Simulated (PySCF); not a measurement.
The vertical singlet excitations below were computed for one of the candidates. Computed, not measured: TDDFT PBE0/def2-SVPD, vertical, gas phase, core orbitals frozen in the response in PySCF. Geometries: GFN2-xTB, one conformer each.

```
state  E (eV)       f
   S1    5.04   0.229
   S2    5.91  0.0013
   S3    6.49   0.022
   S4    6.53   0.077
   S5    6.63   0.078
   S6    6.70   0.016
   S7    6.85   0.065
   S8    6.97   0.018
```

Question: Which candidate is it?
A. `C#Cc1cccc(C#N)c1`
B. `C=C1C[C@](F)(C#N)C1=C`
C. `C#Cc1ccccc1C#N`

Answer: B. Its S1, at 5.04 eV, is the highest among the candidates; the nearest of the others has S1 at 4.74 eV. S1 is HOMO→LUMO (96%). Löwdin shares by element: HOMO carbon 85% or more (atoms not listed hold the other 15%); LUMO carbon 67% or more (atoms not listed hold the other 33%). At the same level the other candidates give, for their lowest levels:
- `C#Cc1cccc(C#N)c1`: 4.74 eV (f 0.019); 5.18 eV (f 0.190); 5.32 eV (f 0.000); 5.81 eV (f 0.586); 5.91 eV (f 0.000); T1 3.43 eV; HOMO -7.52, LUMO -1.91 eV
- `C#Cc1ccccc1C#N`: 4.68 eV (f 0.069); 5.04 eV (f 0.142); 5.08 eV (f 0.000); 5.83 eV (f 0.502); 6.01 eV (f 0.000); T1 3.34 eV; HOMO -7.45, LUMO -1.98 eV
Triplets come from the Tamm–Dancoff approximation.

Time and hardware: 3 timed runs behind this (TDDFT PBE0/def2-SVPD; inputs of 15 atoms) took 53 s to 2.1 min of wall time each, on one thread of Arm Neoverse V1 or Intel Xeon at 2.5 GHz (where recorded). Some hosts were shared with other jobs.
